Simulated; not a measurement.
Neutral hassium inside a hard spherical wall (all orbitals vanish at R), configuration held at [Rn] 5f14 6d6 7s2 and not refilled when levels cross. All-electron calculation, scalar-relativistic Kohn-Sham, PBE, spin-polarised, spherical densities, point nucleus; open shells are filled with parallel spins first (spin-orbit coupling, left out, can overturn this in heavy ions). Program: a radial shooting solver on a logarithmic mesh with Libxc functionals. Eigenvalues in eV for spin up, with the zero of energy where the potential of the charges vanishes at infinity; a dash marks a level that is unbound or too diffuse for the functional's potential to be trusted. A positive occupied level is held by the wall or, in an anion where self-interaction has pushed it up, behind a barrier. The pressure on the wall is -dE/dV.

| R (bohr) | E (hartree) | kinetic (hartree) | e(6p) | e(5f) | e(7s) | e(6d) | e(7p, empty) | e(7d, empty) | pressure (GPa) |
|---|---|---|---|---|---|---|---|---|---|
| free | -42625.0433 | 55473.886 | -47.672 | -42.840 | -8.431 | -5.943 | -1.299 | - | 0 |
| 15 | -42625.0433 | 55473.886 | -47.672 | -42.840 | -8.431 | -5.943 | -1.295 | 1.384 | < 0.0001 |
| 8 | -42625.0412 | 55473.908 | -47.550 | -42.715 | -8.337 | -5.835 | -0.807 | 4.827 | 0.103 |
| 7 | -42625.0352 | 55473.962 | -47.320 | -42.479 | -8.154 | -5.633 | -0.257 | 6.829 | 0.527 |
| 6 | -42625.0113 | 55474.142 | -46.693 | -41.825 | -7.625 | -5.080 | 1.008 | 10.442 | 2.86 |
| 3 | -42622.1876 | 55487.246 | -29.580 | -22.342 | 18.700 | 13.757 | 44.947 | 82.403 | 1320 |
| 2 | -42602.4710 | 55567.712 | 17.562 | 26.186 | 134.30 | 78.408 | 201.28 | 277.31 | 32300 |
| 1.5 | -42536.4825 | 55810.020 | 133.58 | 113.60 | 407.33 | 231.90 | 529.82 | 647.80 | 282000 |

Cost: 8 timed runs behind this took 0.37 to 0.46 s of wall time each (median 0.42 s), on one thread (processor not recorded).
